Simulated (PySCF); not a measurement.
Species: C4H7AsBN.
InChI=1S/C4H7AsBN/c1-3-6(5)7-4-2/h1,6H,5H2,2H3/t6-/m1/s1

Torsions of this conformer, `[CH:1]#[C:2][B@H-:3]([AsH2:4])[N+:5]#[C:6][CH3:7]`: H–As4–B3–C2 169°, H–As4–B3–C2 81°.

The closed-shell ground state was solved at several levels (PySCF, density fitting, gas phase). Isolated species at its GFN2-xTB geometry (one conformer only). The calculation is non-relativistic and has no spin–orbit coupling, an omission that weighs most on arsenic.

| level | basis functions | HOMO (eV) | LUMO (eV) | gap (eV) | dipole (D) |
| --- | --- | --- | --- | --- | --- |
| PBE0/pcSseg-1 | 178 | -6.03 | -1.04 | 4.99 | 7.71 |
| B3LYP/pcJ-1 (pcSseg-1 on As) | 273 | -5.83 | -1.28 | 4.55 | 7.65 |

Q: What might wB97X-D/def2-SVPD (214 basis functions) give for the same quantities?

A: HOMO -7.72 eV, LUMO 0.62 eV, gap 8.34 eV, dipole 7.91 D.

Q: Over all these levels, which gives the widest orbital gap and which the narrowest?

A: wB97X-D/def2-SVPD (range-separated hybrid) has the widest, 8.34 eV, and B3LYP/pcJ-1 (pcSseg-1 on As) (global hybrid, 20 % exact exchange) the narrowest, 4.55 eV. Functional and basis both differ between the two, so the spread mixes both effects.

Q: How far do the dipole and the HOMO energy spread over the levels?

A: The dipole runs from 7.65 to 7.91 D (mean 7.76 D) and the HOMO from -7.72 to -5.83 eV.

Timing: 3 timed runs behind this (inputs of 14 atoms) took 55 s to 2.7 min of wall time each, on one thread of Arm Neoverse N1. Among them: PBE0/pcSseg-1 NMR shielding, 55 s; TDDFT wB97X-D/def2-SVPD, 91 s. Each time covers all that its run computed. The hosts were shared, so the times are rough.
